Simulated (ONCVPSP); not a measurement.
**Cf: excitation energies, all-electron against ONCV**

```
Element                 : californium (Cf)
Generator               : ONCVPSP 4.0.1
Type                    : optimised norm-conserving Vanderbilt (ONCV)
Functional              : LDA (Perdew-Zunger)
Relativity              : scalar-relativistic
Frozen core             : [Xe] 4f14
Valence charge          : 30
Reference configuration : 5d10 5f10 6s2 6p6 7s1.75 7p0.25
Partial waves           : 6s+7s: rc 2.62 bohr, ncon 4, nbas 7, qcut 4.7 1/bohr, 2 projectors; 6p+7p: rc 2.90 bohr, ncon 3, nbas 6, qcut 3.8 1/bohr, 2 projectors; 5d: rc 0.90 bohr, ncon 4, nbas 8, qcut 10 1/bohr, 2 projectors, debl 2.4 Ha; 5f: rc 0.95 bohr, ncon 4, nbas 9, qcut 12.7 1/bohr, 1 projector
Local potential         : polynomial inside 0.80 bohr (lpopt 4, dvloc0 0 Ha)
Core correction         : Teter function fitted to the true core (icmod 2), fcfact 0.35
```

In the d channel the program set the typed energies aside and used -4.665, 0.250 Ha.

Energies are relative to the spin-unpolarised reference configuration 5d10 5f10 6s2 6p6 7s1.75 7p0.25; without spin polarisation the order of configurations can differ from experiment. Not all tests gave a result: 1 of 4 tests not solved or not reliable.

| valence configuration | charge | ΔE all-electron (eV) | error AE − PS (meV) |
| --- | --- | --- | --- |
| 5d10 5f10 6s2 6p6 7s2 7p0 | 0 | -0.818 | +0.7 |
| 5d10 5f10 6s2 6p6 7s1 7p0 | +1 | 6.044 | -4.4 |
| 5d9 5f10 6s2 6p6 7s2 7p0 | +1 | 132.756 | -133 |

Note: ghosts flagged at negative energy: s at -309.4 eV, p at -122.5 eV; no localised positive-energy state flagged. A true bound ghost makes a file unfit for plane-wave use.

Timing: the ONCVPSP run behind this needed 6.8 s of wall time on one thread (processor not recorded).
